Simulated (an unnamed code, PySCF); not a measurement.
tert-butylarsine (C4H11As), SMILES [AsH2]C(C)(C)C.

Geometry optimised at PBE-D3(BJ)/def2-SVP.

Vertical ionisation energy (IE) and electron affinity (EA) in eV. Rows of orbital energies are one-electron estimates. Where ΔSCF, EOM or ADC give a negative EA the extra electron is unbound and the value depends on the basis.

```json
[
 {"level": "−ε(HOMO), −ε(LUMO), PBE0/def2-TZVP (PySCF)", "IE": "7.02", "EA": "-0.21"},
 {"level": "−ε(HOMO), −ε(LUMO), PBE/def2-TZVP (PySCF)", "IE": "___", "EA": "___"},
 {"level": "ΔSCF, PBE0/def2-SVPD (unnamed code), final states of multiplicity 2 and 2", "IE": "9.01", "EA": "-1.42"},
 {"level": "ΔSCF, PBE/def2-SVPD (unnamed code), final states of multiplicity 2 and 2", "IE": "8.88", "EA": "-1.21"}
]
```

Q: Some entries are withheld; supply them. (An estimate is asked for; the answer gives what the named calculation found.)

A: 
- −ε(HOMO), −ε(LUMO), PBE/def2-TZVP (PySCF), IE: 5.95
- −ε(HOMO), −ε(LUMO), PBE/def2-TZVP (PySCF), EA: 0.62

Q: What vertical singlet–triplet gap does ΔSCF give with PBE0/def2-SVPD (unnamed code) and with PBE/def2-SVPD (unnamed code)? (An estimate is asked for; the answer gives what the named calculation found.)

A: 5.04 and 4.92 eV (triplet above singlet where positive).
